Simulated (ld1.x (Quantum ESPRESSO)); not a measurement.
## Building the RRKJ potential for dysprosium (Dy) (PBE, scalar-relativistic).

Input for ld1.x (Quantum ESPRESSO) 7.5:

```
&input
   title='Dy', zed=66., rel=1, dft='PBE', iswitch=3,
   config='[Xe] 4f10 5d0 6s2 6p0',
   nld=4, rlderiv=2.85, eminld=-6.0, emaxld=5.0, deld=0.02
 /
 &inputp
   pseudotype=2, tm=.false., rho0=0.02, lloc=-1, rcloc=1.10,
   nlcc=.false.,
   file_pseudopw='Dy.UPF', file_wfcaegen='ae.wfc', file_wfcncgen='nc.wfc', file_beta='beta', file_chi='chi'
 /
4
5S  1  0   2.00   0.00  2.25  2.25  0.0
5P  2  1   6.00   0.00  2.45  2.45  0.0
5D  3  2   0.00   0.00  2.60  2.60  0.0
4F  4  3  10.00   0.00  1.00  1.00  0.0
 &test
   configts(1)='4f10 5s2 5p6 5d0 6s2 6p0'
 /
```

Command:

```bash
ld1.x < Dy.in > Dy.out
```

Output (shortened: banner, matrices, multipoles, cross overlaps and the repeated all-electron block are left out):

```
[... start of the log left out ...]
      Generating local potential from pseudized AE potential:
      Matching radius rcloc =   1.1000

      Local pseudo, rcloc= 1.089 Estimated cut-off energy=    20.92 Ry

      Wfc   5S  rcut= 2.249  Estimated cut-off energy=       11.08 Ry
      Using 4 Bessel functions for this wfc, rho(0) = 0.020
      This function has    0 nodes for 0 < r <    2.249

      Wfc   5P  rcut= 2.424  Estimated cut-off energy=       31.31 Ry
      This function has    0 nodes for 0 < r <    2.424

      Wfc   5D  rcut= 2.613  Estimated cut-off energy=       33.83 Ry
      This function has    0 nodes for 0 < r <    2.613

      Wfc   4F  rcut= 1.010  Estimated cut-off energy=      289.52 Ry
      This function has    0 nodes for 0 < r <    1.010

       Warning: n=2, l=0 expected 1 nodes, found 2
       Setting wfc to zero for this iteration
       (This warning will only be printed once per wavefunction)

     ------------------- End of pseudopotential generation -------------------

     Computing logarithmic derivative in   2.83379
     Message from routine compute phi:
     negative determinant

      ld=  -0.179501 f2ae  0.079127 faenor  0.579718

 %%%%%%%%%%%%%%%%%%%%%%%%%%%%%%%%%%%%%%%%%%%%%%%%%%%%%%%%%%%%%%%%%%%%%%%%%%%%%%
     Error in routine run_pseudo (1):
     Errors in PS-KS equation
 %%%%%%%%%%%%%%%%%%%%%%%%%%%%%%%%%%%%%%%%%%%%%%%%%%%%%%%%%%%%%%%%%%%%%%%%%%%%%%

     stopping ...
```

The run stopped because the pseudo-atom solver did not find the valence states with the expected number of nodes, which is the usual sign of a ghost state.

The run took about 0.88 s on one core of a shared server CPU.
